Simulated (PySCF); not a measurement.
Two-component Hartree-Fock for Ra⁷¹⁺ (radium, charge +71)

Start: [Ne] 3s2 3p5; 3p1/2 filled at m_j = -1/2, +1/2; 3p3/2 filled at m_j = -1/2, +1/2, +3/2. Calculated with PySCF 2.14 in an uncontracted even-tempered set (17 s from 26 bohr⁻², ratio 2.4; 15 p from 34 bohr⁻², ratio 2.4; 4 d from 120 bohr⁻², ratio 2.6; 4 f from 180 bohr⁻², ratio 2.6): generalised Hartree-Fock with the X2C-1e Hamiltonian and a Gaussian nucleus; one run each with spin-orbit coupling (SO) switched off, then screened by Boettger's factors.

```csv
spinor shell,electrons,"ε, spin-free (eV)","ε, screened SO (eV)",weight of nominal j (screened SO),"rms radius, screened SO (bohr)"
1s1/2,2,-110670.2,-110607.4,1.000,0.0163
2s1/2,2,-25288.8,-25267.8,1.000,0.0654
2p1/2,2,-22290.9,-24582.3,1.000,0.0549
3s1/2,2,-9997.2,-9990.3,1.000,0.159
3p1/2,2,-9122.1,-9721.4,1.000,0.150
3p3/2,3,-9122.1,-8893.4,1.000,0.164
```

Problem. Where does 2p3/2 lie, and what is the 2p spin-orbit splitting (screened SO)?

Solution. At -21442.9 eV, 3139.4 eV above 2p1/2.

| quantity | spin-free | screened SO |
| --- | --- | --- |
| E (hartree) | -18853.11884 | -18920.65510 |
| M_J | 3/2 | 3/2 |
| ⟨J²⟩ | 3.750 | 3.750 |
| ⟨L²⟩ | 2.000 | 2.103 |
| ⟨S²⟩ | 0.750 | 0.853 |

Each row is a mean over spinors that exchange with the open shell spreads, by up to 35.017 eV (3s1/2).

Breit and QED terms are absent; they matter most for the inner s and p1/2 levels.

Densities and radii are taken from the X2C orbitals without a picture-change correction, which distorts them close to the nucleus.

Without spin-orbit coupling the j labels of p, d and f shells carry no meaning; the spin-free column gives the mean over the occupied spinors of each nl shell.
